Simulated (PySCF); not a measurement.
Changes within a family of molecules, several properties at once.

PySCF, wB97X-D/def2-SVPD, density fitting, gas phase; each molecule at its own GFN2-xTB geometry, one conformer. Singlet excitations by full TDDFT with frozen cores and triplets by Tamm–Dancoff TDDFT. 

Torsions of the conformers computed, which needn't be the lowest (atom-mapped SMILES):
- `[OH:1][SiH:2]1[S:3][CH:4]=[CH:5][S:6]1`: H–O1–Si2–S3 57°
- `[O:1]=[CH:2][O:3][Si:4]1([OH:5])[S:6][CH:7]=[CH:8][S:9]1`: O1–C2–O3–Si4 0°, C2–O3–Si4–O5 0°, H–O5–Si4–O3 0°
- `[CH2:1]=[CH:2][Si:3]1([OH:4])[S:5][CH:6]=[CH:7][S:8]1`: C1–C2–Si3–O4 0°, H–O4–Si3–C2 180°
- `[O:1]=[C:2]([OH:3])[Si:4]1([OH:5])[S:6][CH:7]=[CH:8][S:9]1`: O1–C2–Si4–O5 1°, H–O3–C2–O1 0°, H–O5–Si4–C2 -1°
- `[OH:1][Si:2]1([CH2:3][SiH3:4])[S:5][CH:6]=[CH:7][S:8]1`: O1–Si2–C3–Si4 -55°, H–O1–Si2–C3 -178°
- `[OH:1][Si:2]1([SH:3])[S:4][CH:5]=[CH:6][S:7]1`: H–O1–Si2–S3 -20°, H–S3–Si2–O1 178°
- `[OH:1][Si:2]1([S:3][SiH3:4])[S:5][CH:6]=[CH:7][S:8]1`: O1–Si2–S3–Si4 -178°, H–O1–Si2–S3 -8°

Reference: `O[SiH]1SC=CS1`, with HOMO energy -8.11 eV, LUMO energy 1.27 eV, lowest singlet excitation 4.75 eV, lowest triplet excitation 3.73 eV, mean polarisability 86.6 au and dipole moment 1.32 D.

Changes against it:

```json
{"molecule": "O=C(O)[Si]1(O)SC=CS1", "change": "H on Si → COOH", "Δ HOMO energy (eV)": "-0.08", "Δ LUMO energy (eV)": "-0.98", "Δ lowest singlet excitation (eV)": "-0.38", "Δ lowest triplet excitation (eV)": "+0.02", "Δ mean polarisability (au)": "+18.0", "Δ dipole moment (D)": "+0.23"}
{"molecule": "O[Si]1(C[SiH3])SC=CS1", "change": "H on Si → CH2SiH3", "Δ HOMO energy (eV)": "+0.17", "Δ LUMO energy (eV)": "+0.08", "Δ lowest singlet excitation (eV)": "-0.03", "Δ lowest triplet excitation (eV)": "+0.02", "Δ mean polarisability (au)": "+38.8", "Δ dipole moment (D)": "-0.70"}
{"molecule": "O[Si]1(S)SC=CS1", "change": "H on Si → SH", "Δ HOMO energy (eV)": "-0.02", "Δ LUMO energy (eV)": "-0.09", "Δ lowest singlet excitation (eV)": "-0.02", "Δ lowest triplet excitation (eV)": "+0.09", "Δ mean polarisability (au)": "+20.6", "Δ dipole moment (D)": "-0.78"}
{"molecule": "O[Si]1(S[SiH3])SC=CS1", "change": "H on Si → SSiH3", "Δ HOMO energy (eV)": "+0.05", "Δ LUMO energy (eV)": "-0.20", "Δ lowest singlet excitation (eV)": "-0.07", "Δ lowest triplet excitation (eV)": "+0.08", "Δ mean polarisability (au)": "+45.3", "Δ dipole moment (D)": "-0.02"}
```

Rows whose labels were lost:

```
row  Δ HOMO energy (eV)  Δ LUMO energy (eV)  Δ lowest singlet excitation (eV)  Δ lowest triplet excitation (eV)  Δ mean polarisability (au)  Δ dipole moment (D)
  P               -0.21               -0.31                              0.00                             +0.10                       +14.5                +0.57
  Q               +0.17               -0.40                             -0.03                             -0.03                       +24.7                -1.04
```

Task: Which row belongs to which of `O=CO[Si]1(O)SC=CS1` (H on Si → OCHO) and `C=C[Si]1(O)SC=CS1` (H on Si → vinyl)?

Result: P = `O=CO[Si]1(O)SC=CS1` and Q = `C=C[Si]1(O)SC=CS1`. P and Q are told apart most clearly by the dipole moment (+0.57 against -1.04 D).

Cost: 7 timed runs behind this (TDDFT wB97X-D/def2-SVPD; inputs of 10 to 16 atoms) took 50 s to 2.4 min of wall time each (median 1.9 min), on one thread of Arm Neoverse N1. The hosts were shared with other jobs, which can slow a run.
